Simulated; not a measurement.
Values are calculated unless marked as measured or tabulated.
All-electron atom: Rf I in [Rn] 5f14 6d2 7p2 (not the ground configuration). Level of theory: Dirac Kohn-Sham, BLYP, spin-unpolarised, spherical densities, finite nucleus; open shells fill j = l - 1/2 first; Fermi nuclear charge, rms radius 5.95 fm (estimated from 0.836 A^(1/3) + 0.57 fm) (a radial shooting solver on a logarithmic mesh with Libxc functionals).

Normalised radial functions P(r) = r R(r) (large component), r in bohr:

| r | 6p3/2 |
|---|---|
| 0.002579 | 0.0104 |
| 0.003609 | 0.0183 |
| 0.005051 | 0.0315 |
| 0.007011 | 0.0518 |
| 0.009811 | 0.0824 |
| 0.01373 | 0.1222 |
| 0.01921 | 0.1628 |
| 0.02688 | 0.1811 |
| 0.03762 | 0.1392 |
| 0.05222 | 0.0116 |
| 0.07308 | -0.1690 |
| 0.1023 | -0.2413 |
| 0.1431 | -0.0394 |
| 0.2002 | 0.2873 |
| 0.278 | 0.2521 |
| 0.389 | -0.2492 |
| 0.5443 | -0.4772 |
| 0.7617 | 0.0803 |
| 1.066 | 0.7876 |
| 1.48 | 0.9276 |
| 2.07 | 0.5897 |
| 2.897 | 0.2219 |
| 4.054 | 0.0466 |
| 5.673 | 0.0046 |
| 7.876 | 0.0002 |
| 11.02 | 0.0000 |
| 15.42 | 0.0000 |

6p3/2: eigenvalue -30.546 eV, 4 radial nodes at r = 0.0534, 0.149, 0.335, 0.736 bohr, <r> = 1.54 bohr, 90 % of the charge inside 2.24 bohr.

The calculation behind this took 0.3 s (wall time) on one thread (processor not recorded).
